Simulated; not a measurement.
## What each rung costs, and what it gives

Saddle point of CH$_{8}$N$_{2}$Si, singlet (CH₈N₂Si ([CH3][SiH]([NH2])[NH2]) → CH₅NSi ([CH3][SiH][NH]) + NH₃ (still joined by a long Si–N bond); bonds formed: N2–H4; bonds broken: N3–H4; bonds weakened to dative contacts: Si1–N2), PBE0-D4/def2-TZVP structure:

```
atom    x (Å)    y (Å)    z (Å)
 Si1  -0.3359   0.4620   0.1992
  N2   1.3656   0.4647  -0.5851
  N3  -0.8550   0.8368  -1.3183
  H4   0.6135   0.7259  -1.4617
  H5  -0.2547   1.4755   1.3009
  C6  -0.6062  -1.1961   1.0162
  H7   1.8682  -0.4091  -0.6792
  H8   2.0052   1.2088  -0.3355
  H9  -1.7594   1.0461  -1.7007
 H10   0.0603  -1.3435   1.8707
 H11  -0.4681  -2.0151   0.3059
 H12  -1.6336  -1.2558   1.3876
```

Barriers are electronic and count from the start structure reached by relaxing down the imaginary mode.

Basis: as named in each row; cores frozen in the correlated methods. B3LYP uses VWN-RPA correlation. Extrapolation: Hartree–Fock as exp(−7.88 √X), correlation as X^−2.97.

Times are rough, for one single point on 4 threads of a shared host (Intel Xeon 6975P-C).

The estimate by CCSD(T) at an estimated basis limit (MP2 extrapolated from triple and quadruple zeta, plus CCSD(T) − MP2 in triple zeta) is 52.83 kcal/mol.

| method | basis | time (s) | barrier (kcal/mol) | method less estimate |
| --- | --- | --- | --- | --- |
| HF | STO-3G | under 1 | 91.99 | 39.16 |
| PBE-D4 | STO-3G | under 1 | 53.54 | 0.71 |
| SPW92 | def2-SVP | under 1 | 39.83 | -13.00 |
| B3LYP-D4 | 6-31G | under 1 | 50.24 | -2.58 |
| PBE-D4 | def2-SVP | under 1 | 43.61 | -9.22 |
| PBE0-D4 | def2-SVP | under 1 | 48.68 | -4.14 |
| SPW92 | def2-TZVPP | under 1 | 42.22 | -10.61 |
| BLYP-D4 | def2-TZVPP | under 1 | 48.49 | -4.34 |
| PBE-D4 | def2-TZVPP | 1 | 45.75 | -7.08 |
| B3LYP-D4 | def2-TZVPP | 1 | 51.98 | -0.85 |
| BHLYP-D4 | def2-TZVPP | 1 | 57.17 | 4.34 |
| wB97M-V | def2-SVP | 2 | 50.66 | -2.17 |
| PBE0-D4 | def2-TZVPP | 2 | 50.31 | -2.52 |
| r2SCAN-D4 | def2-TZVPP | 2 | 49.85 | -2.98 |
| CAM-B3LYP-D4 | def2-TZVPP | 2 | 53.55 | 0.72 |
| CCSD(T) | def2-SVP | 2 | 52.49 | -0.34 |
| r2SCAN0-D4 | def2-TZVPP | 2 | 52.74 | -0.09 |
| B2PLYP | def2-TZVPP | 3 | 52.30 | -0.53 |
| RPA on PBE | def2-TZVPP | 3 | 52.22 | -0.61 |
| PBE-QIDH | def2-TZVPP | 3 | 52.67 | -0.16 |
| wB97X-V | def2-TZVPP | 3 | 53.73 | 0.90 |
| B97M-V | def2-TZVPP | 4 | 52.85 | 0.02 |
| wB97M-V | def2-TZVPP | 4 | 52.67 | -0.15 |
| MP2 | def2-QZVPP | 11 | 51.49 | -1.34 |
| CCSD(T) | def2-TZVPP | 28 | 52.86 | 0.03 |

All methods are single points on the PBE0-D4 structures.

No T1 diagnostic of these runs exceeds 0.014.

Labels in which every atom is bracketed show which atoms are joined, not bond orders.
